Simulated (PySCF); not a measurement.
**Radial density of Cf(60+) (californium, charge +60)**

BP86, [Kr] 4d2, high-spin 3F determinant. All numbers are calculated (PySCF 2.14, the non-relativistic Hamiltonian (point nucleus), in an uncontracted even-tempered set (17 s from 9.5 bohr⁻², ratio 2.5; 11 p from 12 bohr⁻², ratio 2.5; 8 d from 12 bohr⁻², ratio 2.5; 4 f from 50 bohr⁻², ratio 2.7; 3 g from 75 bohr⁻², ratio 2.7)).

```json
{"r (bohr)": "0.000272", "4πr²ρ (e/bohr)": "0.6029", "4πr²(ρα − ρβ)": "0.0000"}
{"r (bohr)": "0.000458", "4πr²ρ (e/bohr)": "1.645", "4πr²(ρα − ρβ)": "0.0000"}
{"r (bohr)": "0.000771", "4πr²ρ (e/bohr)": "4.377", "4πr²(ρα − ρβ)": "0.0000"}
{"r (bohr)": "0.00130", "4πr²ρ (e/bohr)": "11.17", "4πr²(ρα − ρβ)": "-0.0001"}
{"r (bohr)": "0.00218", "4πr²ρ (e/bohr)": "26.58", "4πr²(ρα − ρβ)": "-0.0001"}
{"r (bohr)": "0.00367", "4πr²ρ (e/bohr)": "56.25", "4πr²(ρα − ρβ)": "-0.0003"}
{"r (bohr)": "0.00617", "4πr²ρ (e/bohr)": "98.10", "4πr²(ρα − ρβ)": "-0.0004"}
{"r (bohr)": "0.0104", "4πr²ρ (e/bohr)": "126.8", "4πr²(ρα − ρβ)": "0.0012"}
{"r (bohr)": "0.0175", "4πr²ρ (e/bohr)": "120.5", "4πr²(ρα − ρβ)": "0.0265"}
{"r (bohr)": "0.0294", "4πr²ρ (e/bohr)": "142.6", "4πr²(ρα − ρβ)": "0.2906"}
{"r (bohr)": "0.0494", "4πr²ρ (e/bohr)": "180.0", "4πr²(ρα − ρβ)": "1.8109"}
{"r (bohr)": "0.0831", "4πr²ρ (e/bohr)": "147.7", "4πr²(ρα − ρβ)": "3.9984"}
{"r (bohr)": "0.140", "4πr²ρ (e/bohr)": "148.9", "4πr²(ρα − ρβ)": "0.1438"}
{"r (bohr)": "0.235", "4πr²ρ (e/bohr)": "55.22", "4πr²(ρα − ρβ)": "7.9213"}
{"r (bohr)": "0.395", "4πr²ρ (e/bohr)": "24.11", "4πr²(ρα − ρβ)": "3.6943"}
{"r (bohr)": "0.665", "4πr²ρ (e/bohr)": "0.2320", "4πr²(ρα − ρβ)": "0.0460"}
```

A non-relativistic calculation at this Z misses sizeable relativistic shifts. Spin-orbit coupling is strong in this species (close to jj coupling), so the high-spin LS determinant is a model state, not a physical level.
